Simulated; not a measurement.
## A relaxation, step by step

C3H6AlCl2N, closed shell, PBE0-D4/def2-TZVP. Settings:

```yaml
hamiltonian: {xc: pbe0, dispersion: d4}
relax: {f_tol: 0.005, max_steps: 200}
```

Start, a step off a saddle point along its unstable mode:

| atom | x (Å) | y (Å) | z (Å) |
| --- | --- | --- | --- |
| Al1 | -0.2884 | -1.2641 | 1.0242 |
| C2 | -0.9935 | 0.4695 | 0.7017 |
| Cl3 | -1.7149 | -2.7701 | 0.5650 |
| Cl4 | 0.6034 | -1.3837 | 2.9473 |
| N5 | 1.2124 | -1.4387 | -0.3438 |
| C6 | 0.9295 | -0.3673 | -0.6980 |
| C7 | 0.9397 | 0.8903 | -1.4454 |
| H8 | -1.7277 | 0.3301 | 1.5073 |
| H9 | -1.5290 | 0.6578 | -0.2445 |
| H10 | -0.3710 | 1.3508 | 0.9380 |
| H11 | 1.1623 | 1.7543 | -0.8193 |
| H12 | 0.0148 | 1.0724 | -1.9938 |
| H13 | 1.7623 | 0.6985 | -2.1387 |

```json
{"step": "1", "energy less the last (meV)": "1073.6", "largest force component (eV/Å)": "1.214"}
{"step": "2", "energy less the last (meV)": "812.9", "largest force component (eV/Å)": "1.130"}
{"step": "3", "energy less the last (meV)": "646.0", "largest force component (eV/Å)": "1.582"}
{"step": "4", "energy less the last (meV)": "523.1", "largest force component (eV/Å)": "2.956"}
{"step": "5", "energy less the last (meV)": "382.4", "largest force component (eV/Å)": "1.925"}
{"step": "6", "energy less the last (meV)": "269.1", "largest force component (eV/Å)": "1.439"}
{"step": "7", "energy less the last (meV)": "212.6", "largest force component (eV/Å)": "1.560"}
{"step": "8", "energy less the last (meV)": "151.5", "largest force component (eV/Å)": "0.916"}
{"step": "9", "energy less the last (meV)": "87.7", "largest force component (eV/Å)": "0.445"}
{"step": "10", "energy less the last (meV)": "49.0", "largest force component (eV/Å)": "0.357"}
{"step": "11", "energy less the last (meV)": "39.1", "largest force component (eV/Å)": "0.716"}
{"step": "12", "energy less the last (meV)": "7.0", "largest force component (eV/Å)": "0.101"}
{"step": "13", "energy less the last (meV)": "2.7", "largest force component (eV/Å)": "0.096"}
{"step": "14", "energy less the last (meV)": "1.1", "largest force component (eV/Å)": "0.142"}
{"step": "15", "energy less the last (meV)": "0.3", "largest force component (eV/Å)": "0.042"}
{"step": "16", "energy less the last (meV)": "0.0", "largest force component (eV/Å)": "0.011"}
{"step": "17", "energy less the last (meV)": "0.0", "largest force component (eV/Å)": "0.007"}
{"step": "18", "energy less the last (meV)": "0.0", "largest force component (eV/Å)": "0.002"}
```

Step 2, positions (Å) and forces (eV/Å):

```tsv
atom	x	y	z	Fx	Fy	Fz
Al1	-0.302	-1.251	1.028	-0.320	-0.433	0.556
C2	-1.112	0.498	0.801	-0.194	0.302	0.034
Cl3	-1.656	-2.798	0.519	0.112	-0.041	-0.066
Cl4	0.669	-1.411	2.904	0.099	-0.051	-0.081
N5	1.211	-1.441	-0.340	-0.577	0.869	0.052
C6	0.984	-0.370	-0.748	1.130	-0.500	-0.811
C7	1.042	0.858	-1.526	-0.153	-0.222	0.274
H8	-1.860	0.392	1.600	-0.078	0.182	-0.037
H9	-1.673	0.694	-0.118	0.034	-0.055	0.035
H10	-0.518	1.381	1.057	0.000	-0.081	-0.002
H11	1.253	1.712	-0.884	0.022	-0.015	0.042
H12	0.105	1.028	-2.054	-0.019	-0.050	0.002
H13	1.858	0.709	-2.239	-0.057	0.095	0.000
```

Last step (18):

```tsv
atom	x (Å)	y (Å)	z (Å)
Al1	-0.6047	-1.0553	1.2090
C2	-1.9231	0.2723	1.7287
Cl3	-1.2931	-2.7949	0.1883
Cl4	1.0192	-1.4182	2.5407
N5	0.4183	-0.2071	-0.2918
C6	1.0410	0.2177	-1.1499
C7	1.8323	0.7436	-2.2322
H8	-2.5402	-0.0997	2.5519
H9	-2.5985	0.5170	0.9036
H10	-1.4523	1.1987	2.0708
H11	2.3364	1.6554	-1.9083
H12	1.1870	0.9672	-3.0832
H13	2.5776	0.0031	-2.5275
```

The run took 48 s on 4 CPU threads of an AMD EPYC 7R13 and a share of one NVIDIA H100 (shared host), with 0.94 GiB of host memory at its peak.
